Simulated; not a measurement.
`FC(F)(F)/C=C/c1ccc(/C=C/c2ccc(/C=C/c3ccc(/C=C/c4ccc(C(F)(F)F)cc4)cc3)cc2)cc1` with charge -1. Charge -1, multiplicity 2. Geometry PBE-D4/def2-SVP, that of the neutral singlet.

```xyz
64

F    -9.886   -0.719  -11.030
C    -8.903    0.219  -11.088
F    -8.171   -0.029  -12.200
F    -9.522    1.417  -11.266
C    -8.084    0.218   -9.838
C    -6.752   -0.013   -9.830
C    -5.865   -0.035   -8.669
C    -4.487   -0.292   -8.859
C    -3.601   -0.321   -7.781
C    -4.045   -0.095   -6.454
C    -3.079   -0.135   -5.364
C    -3.340    0.026   -4.034
C    -2.378   -0.005   -2.941
C    -0.982   -0.181   -3.125
C    -0.111   -0.198   -2.039
C    -0.575   -0.042   -0.704
C     0.387   -0.063    0.389
C     0.117    0.068    1.721
C     1.077    0.055    2.815
C     0.612    0.203    4.146
C     1.492    0.204    5.228
C     2.889    0.056    5.044
C     3.766    0.067    6.208
C     5.123   -0.066    6.216
C     5.995   -0.050    7.387
C     5.523    0.130    8.712
C     6.400    0.139    9.797
C     7.783   -0.032    9.593
C     8.722   -0.082   10.772
F     8.278    0.678   11.802
F     8.858   -1.348   11.247
F     9.964    0.351   10.446
C     8.275   -0.207    8.288
C     7.391   -0.215    7.206
C     3.356   -0.095    3.709
C     2.479   -0.095    2.631
C    -1.971    0.132   -0.521
C    -2.841    0.150   -1.607
C    -5.430    0.163   -6.267
C    -6.312    0.192   -7.341
H    -8.664    0.421   -8.923
H    -6.267   -0.207  -10.802
H    -4.112   -0.472   -9.879
H    -2.533   -0.523   -7.958
H    -2.038   -0.320   -5.679
H    -4.384    0.197   -3.720
H    -0.573   -0.302   -4.139
H     0.968   -0.333   -2.212
H     1.437   -0.198    0.075
H    -0.933    0.202    2.034
H    -0.469    0.321    4.323
H     1.099    0.322    6.250
H     3.244    0.201    7.171
H     5.647   -0.202    5.255
H     4.448    0.270    8.898
H     6.016    0.288   10.816
H     9.355   -0.330    8.124
H     7.784   -0.350    6.186
H     4.433   -0.212    3.518
H     2.886   -0.212    1.616
H    -2.380    0.258    0.493
H    -3.921    0.289   -1.434
H    -5.819    0.348   -5.255
H    -7.376    0.397   -7.152
```

Single mean-field runs in def2-SVP are fitted with def2-universal-jkfit.

**Question.** Estimate the α-spin orbital energies around the gap (eV) with PBE-D4/def2-SVP, PBE0-D4/def2-SVP.

**Answer.** 
```json
{"orbital": "HOMO−5", "PBE-D4/def2-SVP": "-4.06", "PBE0-D4/def2-SVP": "-5.13"}
{"orbital": "HOMO−4", "PBE-D4/def2-SVP": "-4.00", "PBE0-D4/def2-SVP": "-5.02"}
{"orbital": "HOMO−3", "PBE-D4/def2-SVP": "-3.67", "PBE0-D4/def2-SVP": "-4.72"}
{"orbital": "HOMO−2", "PBE-D4/def2-SVP": "-3.05", "PBE0-D4/def2-SVP": "-3.96"}
{"orbital": "HOMO−1", "PBE-D4/def2-SVP": "-2.39", "PBE0-D4/def2-SVP": "-3.12"}
{"orbital": "HOMO", "PBE-D4/def2-SVP": "-0.74", "PBE0-D4/def2-SVP": "-0.94"}
{"orbital": "LUMO", "PBE-D4/def2-SVP": "-0.32", "PBE0-D4/def2-SVP": "0.01"}
{"orbital": "LUMO+1", "PBE-D4/def2-SVP": "0.33", "PBE0-D4/def2-SVP": "0.90"}
{"orbital": "LUMO+2", "PBE-D4/def2-SVP": "0.68", "PBE0-D4/def2-SVP": "1.46"}
{"orbital": "LUMO+3", "PBE-D4/def2-SVP": "0.87", "PBE0-D4/def2-SVP": "1.67"}
{"orbital": "LUMO+4", "PBE-D4/def2-SVP": "1.13", "PBE0-D4/def2-SVP": "1.97"}
{"orbital": "LUMO+5", "PBE-D4/def2-SVP": "1.15", "PBE0-D4/def2-SVP": "2.07"}
{"orbital": "β HOMO", "PBE-D4/def2-SVP": "-2.28", "PBE0-D4/def2-SVP": "-2.94"}
{"orbital": "β LUMO", "PBE-D4/def2-SVP": "-0.58", "PBE0-D4/def2-SVP": "0.04"}
```

Wall time of the runs with 64 atoms in the input: PBE-D4/def2-SVP single point, 7.5 s; PBE0-D4/def2-SVP single point, 12 s. They ran on one NVIDIA H100 GPU, with 2 threads of AMD EPYC 7R13. Launch command: `dft run in.yaml --threads 2 --pin off --events-out ev --progress --plain --max-ram 32768MiB --backend cuda --devices 0, --max-vram 18GiB`. The times give a sense of scale, and aren't a controlled comparison. The hosts and some GPUs were shared, so the times are rough. The program was a development build.
